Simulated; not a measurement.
Cost and result for the atomization energy of `FB1NC1F` (7 atoms, 7 bonds).

```xyz
7

F    -1.462    0.044    1.751
B    -0.630   -0.024    0.741
N    -0.498   -0.410   -0.551
C     0.696    0.191   -0.003
F     1.021    1.425   -0.527
H    -0.729   -0.815   -1.443
H     1.602   -0.410    0.033
```

Charge 0, multiplicity 1. All single points use the PBE0-D4/def2-TZVP geometry. Program: an electronic-structure code. All runs use 2 threads of an Arm Neoverse V1 on a shared host. Times are those of one run each, without the atoms' runs, and a repeat can differ threefold. Electronic energies, without spin–orbit coupling; frozen cores. CCSD(T)/CBS adds CCSD(T) − MP2 in def2-TZVPP to the MP2 limit, and its time is that of the two runs behind it. T1 = 0.013. B3LYP takes the VWN-RPA correlation (the form of Gaussian; ORCA's B3LYP/G). HSE06 is the plane-wave form, built on full-range PBE exchange.

CCSD(T)/CBS is a level of theory with its own doubt, some kJ/mol a heavy atom from the limit and from the frozen cores, so smaller differences don't rank the functionals.

```tsv
level	functions	wall time	atomization (kJ/mol)	difference from CCSD(T)/CBS	per bond
BLYP-D4/def2-TZVPP	183	1.9 s	2928.5	54.8	7.8
BHLYP-D4/def2-TZVPP	183	2.6 s	2753.7	-120.0	-17.1
HSE06-D4/def2-TZVPP	183	2.7 s	2926.8	53.1	7.6
CAM-B3LYP-D4/def2-TZVPP	183	2.9 s	2923.2	49.5	7.1
CCSD(T)/def2-SVP	80	3.4 s	2730.9	-142.8	-20.4
B3LYP-D4/def2-TZVPP (with forces)	183	3.5 s	2896.7	23.0	3.3
r2SCANh-D4/def2-TZVPP	183	4.4 s	2876.7	3.0	0.4
PBE-QIDH/def2-TZVPP	183	4.8 s	2877.0	3.3	0.5
B2PLYP/def2-TZVPP	183	4.9 s	2870.4	-3.3	-0.5
ωB97M-V/def2-TZVPP (with forces)	183	10 s	2912.0	38.3	5.5
MP2/def2-QZVPP	345	16 s	2959.4	85.7	12.2
CCSD(T)/def2-TZVPP	183	73 s	2784.6	-89.1	-12.7
CCSD(T)/CBS(def2)	–	88 s	2873.7	0.0	0.0
```

From PBE to PBE0 (25 % exact exchange), in def2-TZVPP and without D4, the atomization energy moves by −105.3 kJ/mol: exact exchange takes away binding that semilocal exchange gives to molecules. At CCSD(T), def2-SVP lies −142.8 kJ/mol from the extrapolated value and def2-TZVPP −89.1 kJ/mol: correlation converges slowly with the basis, and small sets miss more of it in the bonded molecule than in its fragments. Leaving LDA and LC-ωPBE aside and taking each functional with its dispersion term where it has one, the values, not all of them listed here, spread over 276.7 kJ/mol, from BHLYP-D4 to PBE-D4. LDA lies +437.0 kJ/mol from PBE without D4, its usual overbinding.
